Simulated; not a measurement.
The gradient vanishes at this geometry of [BH2O2]+ (point group C2).

```xyz
5

O      1.2696     0.1601    -0.0325
B      0.0243    -0.0264     0.1074
O     -1.1822    -0.2553     0.4193
H      1.9003    -0.1074    -0.7303
H     -2.0119     0.2288     0.2361
```
Charge +1, spin multiplicity 1.

Task: Is this stationary point a minimum or a saddle point for PBE-D3(BJ)/def2-TZVP, restricted as run? Give the evidence from the Hessian.

Result: Minimum. Modes (cm⁻¹): 316, 420, 421, 626, 644, 1052, 2038, 3662, 3681. The finite-difference Hessian keeps the D3 coordination weights fixed.
